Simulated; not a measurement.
Input (CCSD(T)/def2-TZVPP):

Input:
```yaml
crystal:
  periodic: [false, false, false]
  atoms:
    - {symbol: Au, position_ang: [0.03646428, -0.03590575, 0.02555565]}
    - {symbol: Cl, position_ang: [-0.32712188, 1.73879753, -1.54756107]}
    - {symbol: O, position_ang: [-0.06694322, -2.19972517, 2.06138289]}
    - {symbol: C, position_ang: [0.53598991, -1.52086713, 1.29976310]}
basis:
  gaussian:
    orbitals: def2-TZVPP
total_charge: -1
magnetization: {spin_polarized: true, initial_magnetization: 1}
correlation: {method: ccsd_t, electrons: outside_noble_gas}
```

Output:

```
Functional definition: HF
integrals: 0.69 GiB planned
1053 factors; integrals over basis functions are off by at most 8.5e-4 eV
mean field: 0.66 GiB planned
mean field evaluation 1: about -19240.4523 eV, gradient 1.9e1 eV
mean field evaluation 2: about -19240.4661 eV, gradient 1.9e1 eV
mean field evaluation 4: about -19242.7501 eV, gradient 3.4e0 eV
mean field evaluation 8: about -19242.9594 eV, gradient 4.3e-1 eV
mean field evaluation 16: about -19242.9658 eV, gradient 3.1e-6 eV
mean field evaluation 32: about -19242.9511 eV, gradient 1.2e0 eV
mean field evaluation 64: about -19241.9676 eV, gradient 4.0e-1 eV
mean field evaluation 96: about -19239.7648 eV, gradient 6.0e-2 eV
mean field evaluation 128: about -19239.3060 eV, gradient 4.6e-2 eV
mean field evaluation 160: about -19241.9737 eV, gradient 7.8e-2 eV
mean field evaluation 192: about -19239.7664 eV, gradient 2.0e-3 eV
mean field evaluation 224: about -19237.2206 eV, gradient 5.1e-1 eV
mean field evaluation 256: about -19239.4887 eV, gradient 4.8e0 eV
mean field evaluation 288: about -19238.9192 eV, gradient 3.9e-3 eV
mean field -19242.96577389 eV, -707.1659488397 hartree, gradient 3.1e-6 eV, S^2 0.768952; 6 other end points of the search recorded, 0 dependent functions left out
determinant -19242.96577389 eV, -707.1659488397 hartree, with singles and doubles -19268.90901711 eV, -708.1193454430 hartree
determinant -19241.97447951 eV, -707.1295194434 hartree, with singles and doubles -19267.84640429 eV, -708.0802951424 hartree
determinant -19239.76639926 eV, -707.0483739908 hartree, with singles and doubles -19265.82926759 eV, -708.0061667357 hartree
11 core orbitals not correlated
reference -19242.96577389 eV, -707.1659488397 hartree; 15, 14 occupied and 134, 135 virtual orbitals, 1053 factors
second order -26.47651428 eV of doubles, -0.00000000 eV of singles
coupled cluster: 2.05 GiB planned
cycle   1  -25.82123302 eV  change    -1.1e0 eV  update   2.5e-2
cycle   2  -25.86565514 eV  change   -4.4e-2 eV  update   6.3e-3
cycle   3  -25.86406177 eV  change    1.6e-3 eV  update   4.1e-3
cycle   4  -25.86474653 eV  change   -6.8e-4 eV  update   2.0e-3
cycle   5  -25.86597374 eV  change   -1.2e-3 eV  update   1.0e-3
cycle   6  -25.86643162 eV  change   -4.6e-4 eV  update   4.1e-4
cycle   7  -25.86667503 eV  change   -2.4e-4 eV  update   2.1e-4
cycle   8  -25.86673865 eV  change   -6.4e-5 eV  update   9.6e-5
cycle   9  -25.86674695 eV  change   -8.3e-6 eV  update   4.7e-5
cycle  10  -25.86672625 eV  change    2.1e-5 eV  update   1.9e-5
perturbative correction -1.23298074 eV, -0.0453112066 hartree
Total energy: -19270.06548088 eV, -708.1618447028 hartree
```

The spin state was set by rule; other spins were not relaxed.
